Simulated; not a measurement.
Born–Oppenheimer molecular dynamics of C$_{3}$H$_{11}$AlO (16 atoms, charge 0, multiplicity 1). It starts from a rough guess of a transition structure, not a stationary point.

Method: UKS PBE-D4/STO-3G.

```
ensemble                      : NVE (velocity Verlet)
time step                     : 0.5 fs
steps asked                   : 150
starting velocities drawn for : 600 K
seed                          : 323549
```

Frames 5 fs apart, positions in Å, forces in eV/Å.

Velocities at 10.0 fs (Å/ps):

```
Al 7.84 2.63 7.06
O -11.37 -6.62 -0.90
C 7.66 11.75 -2.98
C 4.01 -10.77 2.88
H 69.51 -0.20 28.99
C -6.59 -0.53 -7.13
H -63.36 10.52 -22.50
H -16.82 -6.07 15.86
H -15.55 0.80 -8.78
H -46.85 29.54 -31.44
H -28.46 -23.51 3.75
H 6.60 9.88 10.65
H -18.75 -13.80 -15.54
H 21.87 -3.33 -63.92
H 9.47 -0.08 0.86
H -7.50 25.61 -6.69
```

```xyz
16
Properties=species:S:1:pos:R:3:forces:R:3 time_fs=10.0 energy_less_start_eV=-0.701 T=989
Al -0.015 -0.070 -0.372 1.02 -2.02 4.32
O 1.948 0.237 0.007 -1.81 -4.00 1.65
C -0.388 -1.994 -0.715 0.67 1.51 -0.27
C -0.875 1.322 -1.328 0.48 0.05 0.40
H 1.847 0.447 1.042 -0.82 -1.36 -0.94
C 0.099 0.242 1.800 -1.07 1.45 -1.60
H 2.311 1.079 -0.209 2.04 4.90 -2.37
H -0.385 -2.046 -1.808 -0.15 -0.62 -0.46
H -1.329 -2.448 -0.351 0.16 0.45 0.06
H 0.450 -2.607 -0.360 0.06 -0.23 0.07
H -1.928 1.128 -1.538 -0.25 -0.22 -0.19
H -0.385 1.687 -2.228 0.14 0.09 -0.50
H -0.848 2.123 -0.597 -0.24 1.01 0.18
H 0.920 0.425 2.543 0.46 -0.48 -0.63
H -0.382 1.239 1.832 -0.31 0.19 0.22
H -0.586 -0.381 2.373 -0.40 -0.73 0.06
16
Properties=species:S:1:pos:R:3:forces:R:3 time_fs=15.0 energy_less_start_eV=-1.005 T=1156
Al 0.026 -0.066 -0.317 -0.56 -1.59 3.85
O 1.893 0.202 0.007 1.65 3.70 -4.57
C -0.368 -1.915 -0.736 1.34 -1.45 -1.33
C -0.862 1.270 -1.315 -0.24 2.44 0.41
H 2.095 0.320 0.996 -0.44 0.33 0.51
C 0.052 0.253 1.743 -1.40 0.83 -1.09
H 2.066 1.266 -0.427 -0.23 -3.83 1.94
H -0.470 -2.118 -1.838 0.39 0.39 0.40
H -1.317 -2.347 -0.386 -0.17 0.38 0.75
H 0.443 -2.652 -0.408 -0.93 0.91 -0.19
H -1.931 1.011 -1.529 0.81 -0.11 -0.32
H -0.367 1.716 -2.215 -0.46 -0.64 0.10
H -0.964 2.171 -0.629 0.07 -0.72 -0.54
H 1.089 0.344 2.215 -1.04 -0.57 0.16
H -0.363 1.282 1.857 0.21 -0.04 0.16
H -0.649 -0.354 2.378 1.01 -0.04 -0.25
16
Properties=species:S:1:pos:R:3:forces:R:3 time_fs=20.0 energy_less_start_eV=-1.201 T=1263
Al 0.062 -0.076 -0.230 -2.44 -0.71 0.48
O 1.858 0.194 -0.039 1.70 -5.61 0.65
C -0.339 -1.852 -0.781 -0.34 -1.54 0.68
C -0.849 1.257 -1.295 0.31 -0.23 -0.11
H 2.228 0.215 0.936 -0.75 0.60 -1.17
C -0.019 0.281 1.662 0.15 0.19 0.51
H 1.850 1.045 -0.412 1.28 5.95 -1.63
H -0.484 -2.116 -1.836 -0.04 0.49 -0.39
H -1.308 -2.146 -0.280 0.67 0.23 -0.36
H 0.387 -2.618 -0.433 -0.04 0.21 0.16
H -1.826 0.842 -1.597 0.02 -0.11 0.13
H -0.415 1.630 -2.222 0.51 -0.02 -0.52
H -1.074 2.147 -0.720 -0.23 0.67 0.53
H 1.064 0.157 1.948 -0.63 0.31 0.96
H -0.309 1.322 1.916 0.19 -0.18 0.06
H -0.556 -0.375 2.354 -0.36 -0.26 0.03
16
Properties=species:S:1:pos:R:3:forces:R:3 time_fs=25.0 energy_less_start_eV=-0.575 T=918
Al 0.077 -0.092 -0.139 -3.26 0.69 -4.15
O 1.847 0.162 -0.110 2.70 4.71 -3.25
C -0.313 -1.810 -0.819 1.10 -1.18 1.18
C -0.828 1.247 -1.278 -0.22 -0.22 -0.63
H 2.253 0.246 0.813 0.10 -0.08 0.96
C -0.092 0.311 1.597 0.74 -1.20 4.65
H 1.878 1.270 -0.421 0.18 -3.86 0.96
H -0.499 -2.002 -1.895 0.01 0.21 0.45
H -1.226 -1.926 -0.227 -0.88 -0.73 -0.43
H 0.365 -2.607 -0.397 -0.44 0.46 -0.69
H -1.726 0.667 -1.636 0.22 0.56 0.60
H -0.387 1.522 -2.277 0.18 0.23 0.89
H -1.216 2.184 -0.763 0.49 -0.93 -0.67
H 0.940 0.022 1.887 0.63 0.72 0.67
H -0.218 1.329 1.992 -0.34 0.04 -0.12
H -0.529 -0.423 2.310 -1.20 0.58 -0.43
16
Properties=species:S:1:pos:R:3:forces:R:3 time_fs=30.0 energy_less_start_eV=-0.871 T=1078
Al 0.065 -0.102 -0.083 -1.80 1.68 -5.35
O 1.875 0.168 -0.211 1.99 -1.36 1.61
C -0.281 -1.782 -0.835 -1.10 -0.63 1.81
C -0.805 1.228 -1.270 0.67 -1.97 0.34
H 2.241 0.230 0.770 -0.30 -1.07 -0.49
C -0.148 0.323 1.617 2.24 -0.48 5.09
H 1.988 1.129 -0.346 0.11 2.96 -1.52
H -0.511 -1.848 -1.907 0.38 -0.11 -0.02
H -1.276 -1.856 -0.292 0.52 -0.87 -0.77
H 0.351 -2.607 -0.446 -0.32 -0.03 -0.59
H -1.627 0.568 -1.575 -0.53 0.18 -0.40
H -0.295 1.470 -2.200 0.36 0.31 -0.43
H -1.279 2.116 -0.881 -0.07 0.84 0.54
H 0.908 0.041 1.985 -0.93 0.10 0.36
H -0.207 1.339 2.033 -0.77 0.16 -0.40
H -0.759 -0.374 2.208 -0.45 0.30 0.22
16
Properties=species:S:1:pos:R:3:forces:R:3 time_fs=35.0 energy_less_start_eV=-1.567 T=1465
Al 0.037 -0.097 -0.071 -0.03 2.01 -1.53
O 1.933 0.176 -0.303 0.08 2.20 -0.59
C -0.269 -1.762 -0.825 -0.42 -2.31 -0.32
C -0.773 1.182 -1.258 -1.03 0.63 -0.50
H 2.199 0.033 0.689 0.53 0.76 -0.22
C -0.172 0.324 1.732 -1.28 0.33 0.82
H 2.088 1.256 -0.497 -0.28 -2.88 1.10
H -0.437 -1.702 -1.917 0.58 -0.02 0.01
H -1.289 -1.982 -0.476 -0.28 -0.41 0.27
H 0.325 -2.695 -0.602 -0.31 0.94 -0.21
H -1.627 0.530 -1.596 0.50 0.67 -0.59
H -0.155 1.471 -2.152 -0.60 -0.37 0.35
H -1.309 2.131 -0.931 0.96 -0.92 0.14
H 0.757 0.070 2.220 0.41 -0.65 1.38
H -0.357 1.386 1.984 0.05 -0.12 -0.37
H -1.068 -0.231 2.126 1.13 0.13 0.26
16
Properties=species:S:1:pos:R:3:forces:R:3 time_fs=40.0 energy_less_start_eV=-1.650 T=1508
Al 0.008 -0.077 -0.073 1.14 -0.05 2.12
O 1.989 0.189 -0.395 -1.66 -0.15 -1.09
C -0.275 -1.774 -0.821 -0.89 -2.40 -1.52
C -0.754 1.139 -1.255 -0.60 0.13 -1.17
H 2.270 -0.024 0.547 0.90 0.31 1.13
C -0.206 0.329 1.869 0.56 0.07 -0.93
H 2.196 1.195 -0.510 -0.01 -0.32 0.52
H -0.255 -1.573 -1.928 -0.15 -0.23 0.51
H -1.313 -2.197 -0.646 0.68 0.83 -0.03
H 0.332 -2.708 -0.738 0.37 0.75 0.50
H -1.574 0.608 -1.760 -0.23 -0.05 -0.05
H -0.099 1.416 -2.076 0.58 0.22 -0.50
H -1.191 2.057 -0.907 -0.33 0.99 0.66
H 0.578 0.011 2.662 -1.39 0.88 -1.25
H -0.486 1.412 1.877 1.08 -0.17 0.65
H -1.187 -0.090 2.122 -0.04 -0.82 0.44
16
Properties=species:S:1:pos:R:3:forces:R:3 time_fs=45.0 energy_less_start_eV=-0.937 T=1116
Al -0.012 -0.057 -0.058 1.16 -2.47 3.29
O 2.025 0.188 -0.487 0.50 1.21 2.80
C -0.296 -1.820 -0.844 2.83 0.25 -0.31
C -0.748 1.111 -1.277 -0.22 2.88 -1.37
H 2.483 0.014 0.479 -0.89 -0.40 -1.66
C -0.241 0.335 1.985 -1.80 -0.30 -3.12
H 2.306 1.218 -0.467 -0.85 -1.06 -0.61
H -0.098 -1.483 -1.875 -0.68 -0.39 -0.59
H -1.273 -2.274 -0.795 -0.89 -0.19 0.06
H 0.477 -2.639 -0.761 -0.69 0.58 0.68
H -1.557 0.690 -1.919 -0.01 0.21 0.76
H 0.026 1.389 -2.047 -0.38 0.11 0.59
H -1.083 2.086 -0.785 0.06 -1.02 -0.98
H 0.202 0.093 2.938 1.73 -0.15 0.25
H -0.408 1.419 1.903 0.01 0.39 0.80
H -1.261 -0.085 2.187 0.12 0.35 -0.58
16
Properties=species:S:1:pos:R:3:forces:R:3 time_fs=50.0 energy_less_start_eV=-0.570 T=914
Al -0.021 -0.057 -0.015 0.37 -2.32 1.64
O 2.056 0.190 -0.554 -1.94 2.58 -0.74
C -0.281 -1.855 -0.874 0.60 1.02 -0.08
C -0.742 1.125 -1.321 0.78 0.27 0.53
H 2.600 -0.066 0.237 1.09 -0.88 1.69
C -0.299 0.339 2.052 0.52 1.18 -0.73
H 2.297 1.244 -0.524 -0.71 -1.91 -0.26
H -0.085 -1.494 -1.916 -0.05 -0.68 0.19
H -1.316 -2.340 -0.931 1.47 0.47 0.61
H 0.556 -2.574 -0.642 -1.09 0.03 -0.14
H -1.574 0.799 -1.955 0.01 -0.26 0.09
H 0.107 1.399 -1.948 0.13 0.19 -0.75
H -1.013 2.026 -0.811 -0.73 1.40 0.24
H 0.114 0.162 3.111 0.57 -0.90 -1.95
H -0.319 1.470 2.095 -0.70 -0.65 -0.30
H -1.337 -0.031 2.158 -0.32 0.45 -0.03
16
Properties=species:S:1:pos:R:3:forces:R:3 time_fs=55.0 energy_less_start_eV=-0.726 T=999
Al -0.028 -0.077 0.041 -0.25 -0.71 -0.39
O 2.063 0.201 -0.614 -1.20 -3.11 1.68
C -0.251 -1.861 -0.906 2.00 1.56 1.74
C -0.722 1.159 -1.352 0.63 1.98 2.16
H 2.764 -0.246 0.096 -1.41 1.87 -1.49
C -0.355 0.360 2.091 -0.42 0.40 -3.40
H 2.232 1.193 -0.630 0.86 1.05 0.64
H -0.076 -1.643 -1.962 0.76 -0.09 -0.34
H -1.192 -2.360 -0.931 -1.59 -0.51 0.69
H 0.502 -2.573 -0.492 -0.26 -0.04 -0.74
H -1.587 0.847 -1.967 0.51 -0.37 -0.07
H 0.169 1.440 -1.974 -0.86 -0.15 -0.26
H -1.060 2.141 -0.861 0.43 -1.02 -0.72
H 0.201 0.017 2.959 0.19 -1.14 0.17
H -0.362 1.443 2.240 0.14 0.71 -0.35
H -1.444 0.117 2.121 0.47 -0.43 0.70
16
Properties=species:S:1:pos:R:3:forces:R:3 time_fs=60.0 energy_less_start_eV=-0.679 T=976
Al -0.036 -0.103 0.095 -0.51 1.28 -2.30
O 2.043 0.185 -0.661 -2.62 3.81 -0.50
C -0.203 -1.840 -0.913 -0.13 -1.95 1.59
C -0.688 1.218 -1.347 0.53 -1.44 0.78
H 2.823 -0.176 -0.174 1.86 -0.99 1.45
C -0.410 0.388 2.074 1.19 -1.16 -1.70
H 2.305 1.265 -0.620 -0.81 -3.00 -0.08
H 0.058 -1.819 -2.018 -0.44 0.34 1.09
H -1.221 -2.393 -0.786 1.27 1.44 -0.49
H 0.473 -2.645 -0.470 -0.20 0.81 -0.50
H -1.502 0.806 -1.985 0.16 -0.24 0.46
H 0.097 1.462 -2.079 0.36 0.02 0.00
H -1.065 2.167 -0.997 -0.29 0.94 0.52
H 0.261 -0.299 2.730 -1.38 1.66 -0.50
H -0.375 1.489 2.303 0.89 -0.86 -0.02
H -1.484 0.172 2.224 0.14 -0.66 0.21
16
Properties=species:S:1:pos:R:3:forces:R:3 time_fs=65.0 energy_less_start_eV=-0.361 T=800
Al -0.048 -0.119 0.128 -0.15 2.28 -3.55
O 2.000 0.186 -0.703 1.18 -3.65 1.66
C -0.151 -1.836 -0.887 1.66 0.04 2.38
C -0.643 1.261 -1.323 0.12 -0.11 0.28
H 2.965 -0.181 -0.304 -2.67 0.00 -0.75
C -0.452 0.396 2.018 -0.75 -1.30 -1.98
H 2.290 1.113 -0.616 0.14 3.60 -0.04
H 0.123 -1.907 -1.930 -0.33 0.99 -1.02
H -1.137 -2.208 -0.728 -1.73 -0.54 -0.33
H 0.472 -2.654 -0.494 0.26 -0.02 0.71
H -1.407 0.712 -1.919 -0.41 0.15 0.48
H 0.068 1.480 -2.164 0.34 -0.06 0.85
H -1.096 2.284 -1.072 0.49 -1.38 0.08
H 0.124 -0.370 2.472 1.57 -0.64 1.84
H -0.204 1.404 2.362 0.24 0.05 0.04
H -1.470 0.108 2.366 0.05 0.60 -0.65
```

Of the whole run (75 fs, mean temperature of the second half 950 K): The conserved energy stayed within 0.6 meV per atom of its start (net change 0.038 meV per atom), so the integration is sound. The system heated up, since it started high on the potential surface and ran downhill. A run of 0.075 ps of so small a system gives no equilibrium averages. The orbitals stay closed-shell, which can raise the energy where a bond breaks towards radicals; this wasn't checked here. Limits of this set-up: minimal basis.

Time of the run: 11 min on 1 thread of Arm Neoverse V1, with other jobs on the host, peak memory 0.13 GiB.
